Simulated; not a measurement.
The numbers below are computed, except where a source is named.
Isoelectronic series with 29 electrons, all held in the configuration [Ar] 3d10 4s1, which need not be the ground one along the series. Level of theory: Dirac Kohn-Sham, LDA (Slater exchange, Perdew-Wang correlation), spin-unpolarised, spherical densities, finite nucleus; Fermi nuclear charge, rms radius of each element as measured or else 0.836 A^(1/3) + 0.57 fm (a radial shooting solver on a logarithmic mesh with Libxc functionals). Total energies (hartree) and orbital eigenvalues (hartree) (* marks an orbital that is empty in some or all of the ions):

[
 {"ion": "Ag18+", "E (hartree)": "-5183.15220", "4p3/2*": "-16.27219", "4p1/2*": "-16.58653", "4s1/2": "-17.98547", "3d5/2": "-30.01538"},
 {"ion": "Cs26+", "E (hartree)": "-7453.8116", "4p3/2*": "-30.37907", "4p1/2*": "-31.15981", "4s1/2": "-33.12700", "3d5/2": "-55.24856"},
 {"ion": "Eu34+", "E (hartree)": "-10186.1027", "4p3/2*": "-48.64933", "4p1/2*": "-50.28824", "4s1/2": "-52.85609", "3d5/2": "-87.62377"},
 {"ion": "Lu42+", "E (hartree)": "-13411.1521", "4p3/2*": "-71.13226", "4p1/2*": "-74.22540", "4s1/2": "-77.43580", "3d5/2": "-127.1286"},
 {"ion": "Au50+", "E (hartree)": "-17170.6546", "4p3/2*": "-97.90010", "4p1/2*": "-103.3274", "4s1/2": "-107.2328", "3d5/2": "-173.7696"},
 {"ion": "Fr58+", "E (hartree)": "-21520.2957", "4p3/2*": "-129.0437", "4p1/2*": "-138.0846", "4s1/2": "-142.7440", "3d5/2": "-227.5637"},
 {"ion": "Am66+", "E (hartree)": "-26537.5654", "4p3/2*": "-164.6707", "4p1/2*": "-179.1820", "4s1/2": "-184.6543", "3d5/2": "-288.5326"},
 {"ion": "Lr74+", "E (hartree)": "-32334.1525", "4p3/2*": "-204.9049", "4p1/2*": "-227.6077", "4s1/2": "-233.9312", "3d5/2": "-356.6991"},
 {"ion": "Rg82+", "E (hartree)": "-39072.2624", "4p3/2*": "-249.8854", "4p1/2*": "-284.8525", "4s1/2": "-291.9423", "3d5/2": "-432.0849"}
]

Timing: 9 timed runs behind this took 0.11 to 0.12 s of wall time each (median 0.12 s), on one thread (processor not recorded).
